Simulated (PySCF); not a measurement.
## Finite-field polarisability of C+ (carbon, charge +1)

[He] 2s2 2p1, 2P determinant. Computed with PySCF 2.14 in def2-QZVPPD (8s4p4d2f1g, 63 functions), with the non-relativistic Hamiltonian (point nucleus). Frozen: 1s2. Energy changes in a uniform field (μhartree):

```
axis  F (au)        HF       MP2      CCSD   CCSD(T)
   x  0.0056  -100.022   -89.138   -88.848   -88.852
   x  0.0112  -400.066  -356.759  -355.451  -355.461
   y  0.0057   -99.890   -94.575   -91.402   -91.358
   y  0.0114  -399.613  -378.383  -365.701  -365.528
```

By symmetry the remaining axis equals x.

Task: Derive α along x at CCSD(T) from the two fields.

Result: With ΔE = −αF²/2 − γF⁴/24, α = −(16 ΔE(F) − ΔE(2F))/(6F²) = 5.666 bohr³.

Task: And the mean polarisability at each level?

Result: The components xx, yy, zz at CCSD(T) are 5.666, 5.623, 5.666, the third axis being equal by symmetry to one of the two computed. Means: HF 6.302, MP2 5.730, CCSD 5.653, CCSD(T) 5.652 bohr³.
